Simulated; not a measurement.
`C[O][In]([CH3])[CH](C)C` + `C[O][In]([OH])[OH]` → `C[O][In]([OH])[O]C(C)C` + `C[O][InH][CH3]`  (substitution at a C–In bond)

Isolated molecules relaxed with PBE0-D4/def2-TZVP; ΔE leaves out vibrations. CCSD(T)/CBS adds triple-zeta CCSD(T) − MP2 to the extrapolated MP2 energy (def2 sets, frozen cores). DFT in def2-TZVPP. B3LYP here is the variant with VWN-RPA as its local correlation; programs differ in this. Elements past krypton have def2 core potentials. For In outer-core shells are correlated without core-valence functions, which leaves a few kJ/mol of doubt a bond. Each species was taken in one conformer, which may not be the lowest.

```
             level  ΔE (kJ/mol)  difference from CCSD(T)/CBS
            PBE-D4         31.5                         -6.1
         r2SCAN-D4         26.4                        -11.2
          B3LYP-D4         28.0                         -9.6
           ωB97X-V         23.2                        -14.4
              PBE0         31.5                         -6.1
     HF/def2-TZVPP         16.3                        -21.3
SCS-MP2/def2-TZVPP         39.6                          2.0
    MP2/def2-QZVPP         48.5                         10.9
SCS-MP2/def2-QZVPP         42.3                          4.7
     MP2/CBS(def2)         50.5                         12.9
       CCSD(T)/CBS         37.6                            0
```

Largest T1 diagnostic among the species: 0.017.

In def2-TZVPP, CCSD(T) changes the Hartree–Fock value by +16.5 kJ/mol (the triples alone add +0.7 kJ/mol) and MP2 changes it by +29.4 kJ/mol. The D4 term adds −3.1 kJ/mol with B3LYP and −1.6 kJ/mol with PBE0; it sums over pairs of atoms, weighted by their polarisabilities, and B3LYP, whose exchange is more repulsive, gets the larger term.

CCSD(T)/CBS has its own doubt, a few kJ/mol and more with outer-core shells, so smaller differences from it don't rank the levels.

Wall times of runs on species here (10 to 20 atoms): PBE0-D4/def2-TZVPP single point (4 runs), 2.7 to 23 s each on 2 to 4 threads, plus one NVIDIA H100 GPU for 2 of the runs; r2SCAN-D4/def2-TZVPP single point (4 runs), 4.5 to 20 s each on 2 to 4 threads, plus one NVIDIA H100 GPU for 2 of the runs; MP2/def2-QZVPP single point (4 runs), 4.1 to 27 s each on 2 to 4 threads, plus one NVIDIA H100 GPU for 3 of the runs; PBE0-D4/def2-TZVP vibrational analysis, 2.1 min on 4 threads. They ran on AMD EPYC 7R13 or Arm Neoverse V2 (where recorded). Some hosts and some GPUs were shared, and the program was a development build.
